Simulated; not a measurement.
Reactions of `[SiH3][GeH2][Cl]`.

Isolated molecules relaxed with PBE0-D4/def2-TZVP; ΔE leaves out vibrations. CCSD(T)/CBS is the MP2 limit (def2-TZVPP, def2-QZVPP) plus CCSD(T) − MP2 in def2-TZVPP, frozen cores. This one scheme is used for every species. DFT in def2-TZVPP. For Ge outer-core shells are correlated without core-valence functions, which leaves a few kJ/mol of doubt a bond. Scalar relativity is left out up to krypton. One conformer a species, not always the lowest.

```tsv
reaction	PBE-D4 (kJ/mol)	HF/CBS(def2) (kJ/mol)	CCSD(T)/CBS(def2) (kJ/mol)
`[SiH3][GeH2][Cl]` + `FC1NCO1` → `FC1OCN1[SiH3]` + `[Cl][GeH3]`	-15	-45	-30
`[SiH3][GeH2][Cl]` + `N[SiH](Cl)Cl` → `[Cl][GeH2][NH][SiH](Cl)Cl` + SiH₄	8	-14	-8
`[SiH3][GeH2][Cl]` + `O[SiH](O)N[SiH](O)Cl` → `Cl[SiH2][GeH2][Cl]` + `O[SiH2]N[SiH](O)O`	30	28	29
`[SiH3][GeH2][Cl]` + `O[Si](O)(F)Cl` → `O[Si](F)(Cl)O[SiH3]` + `[Cl][GeH3]`	-62	-115	-84
`[SiH3][GeH2][Cl]` + `N=CF` → `F/C=N/[SiH3]` + `[Cl][GeH3]`	-16	-47	-27
`[SiH3][GeH2][Cl]` + `NB(O)O` → `NB(O)O[SiH3]` + `[Cl][GeH3]`	-51	-99	-72
`[SiH3][GeH2][Cl]` + `N[SiH](F)Cl` → `F[SiH](Cl)[NH][GeH2][Cl]` + SiH₄	8	-14	-7
```

Largest T1 diagnostic: 0.014, for `F/C=N/[SiH3]`.

Wall times of runs on species here: PBE0-D4/def2-TZVP vibrational analysis (12 runs), 9 s to 3.4 min each. They ran on 2 to 4 threads of various AMD EPYC, Arm Neoverse and Intel Xeon processors (where recorded), plus one NVIDIA H100 GPU for one of the runs. Some shared hosts and GPUs; development build.
